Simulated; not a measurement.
Cost and result for the atomization energy of `FC(F)([SiH3])Cl` (8 atoms, 7 bonds).

Total charge 0; spin multiplicity 1. The structure was optimised at the PBE0-D4/def2-TZVP level. Program: an electronic-structure code. All runs use 4 threads of an Arm Neoverse V1 on a shared host. Times are those of one run each, without the atoms' runs, and a repeat can differ threefold. Electronic energies, without spin–orbit coupling; frozen cores. CCSD(T)/CBS adds CCSD(T) − MP2 in def2-TZVPP to the MP2 limit, and its time is that of the two runs behind it. T1 = 0.012. B3LYP takes the VWN-RPA correlation (the form of Gaussian; ORCA's B3LYP/G).

CCSD(T)/CBS is a level of theory with its own doubt, some kJ/mol a heavy atom from the limit and from the frozen cores, so smaller differences don't rank the functionals.

| level | functions | wall time | atomization (kJ/mol) | difference from CCSD(T)/CBS | per bond |
| --- | --- | --- | --- | --- | --- |
| PBE-D4/def2-TZVPP (with forces) | 219 | 1.9 s | 2674.4 | 72.8 | 10.4 |
| PBE0-D4/def2-TZVPP | 219 | 2.5 s | 2597.8 | -3.8 | -0.5 |
| r2SCAN-D4/def2-TZVPP (with forces) | 219 | 4 s | 2619.3 | 17.7 | 2.5 |
| B3LYP-D4/def2-TZVPP (with forces) | 219 | 4 s | 2584.2 | -17.4 | -2.5 |
| B2PLYP/def2-TZVPP | 219 | 4.2 s | 2558.5 | -43.1 | -6.2 |
| ωB97X-V/def2-TZVPP | 219 | 6.5 s | 2622.2 | 20.6 | 2.9 |
| ωB97M-V/def2-TZVPP (with forces) | 219 | 9.5 s | 2615.2 | 13.6 | 1.9 |
| MP2/def2-QZVPP | 401 | 19 s | 2640.9 | 39.3 | 5.6 |
| CCSD(T)/def2-TZVPP | 219 | 96 s | 2520.4 | -81.2 | -11.6 |
| CCSD(T)/CBS(def2) | – | 110 s | 2601.6 | 0.0 | 0.0 |

In def2-TZVPP, CCSD(T) changes the Hartree–Fock value by +708.7 kJ/mol (the triples alone add +51.1 kJ/mol) and MP2 changes it by +781.1 kJ/mol; breaking electron pairs costs correlation energy, which Hartree–Fock lacks. From PBE to PBE0 (25 % exact exchange), in def2-TZVPP and without D4, the atomization energy moves by −73.8 kJ/mol: exact exchange takes away binding that semilocal exchange gives to molecules. The D4 term adds +28.4 kJ/mol with B3LYP and +14.6 kJ/mol with PBE0; it sums over pairs of atoms, weighted by their polarisabilities, and B3LYP, whose exchange is more repulsive, gets the larger term.
